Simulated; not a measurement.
Consider the ligand exchange at a B–C bond: `CBO[SiH2]F` + NH₃ → `NBO[SiH2]F` + CH₄.

Isolated molecules relaxed with PBE0-D4/def2-TZVP; ΔE leaves out vibrations. CBS: MP2 limit from def2 TZ/QZ plus the TZ coupled-cluster correction, frozen cores. This one scheme is used for every species. DFT in def2-TZVPP. One conformer a species, not always the lowest.

Problem. Is it downhill or uphill in electronic energy at CCSD(T)/CBS, and by how much? (An estimate is asked.)

Solution. The program gave: Downhill: ΔE = -121.7 kJ/mol.

Problem. What do these levels give: PBE-D4, r2SCAN-D4, MP2/def2-TZVPP, SCS-MP2/def2-QZVPP, HF/CBS(def2), MP2/CBS(def2)? (Estimate.)

Solution. The program gave: PBE-D4 -123.5, r2SCAN-D4 -127.0, MP2/def2-TZVPP -125.2, SCS-MP2/def2-QZVPP -124.2, HF/CBS(def2) -128.1, MP2/CBS(def2) -123.5 kJ/mol.

Largest T1 diagnostic among the species: 0.012.

In def2-TZVPP, CCSD(T) changes the Hartree–Fock value by +5.3 kJ/mol (the triples alone add +0.1 kJ/mol) and MP2 changes it by +3.5 kJ/mol.

Wall-clock times of runs on species here: CCSD(T)/def2-TZVPP single point (4 runs), 0.55 s to 2.5 min each. They ran on 2 to 4 threads of AMD EPYC 7R13 or Arm Neoverse V1 (where recorded). Some shared hosts; development build.
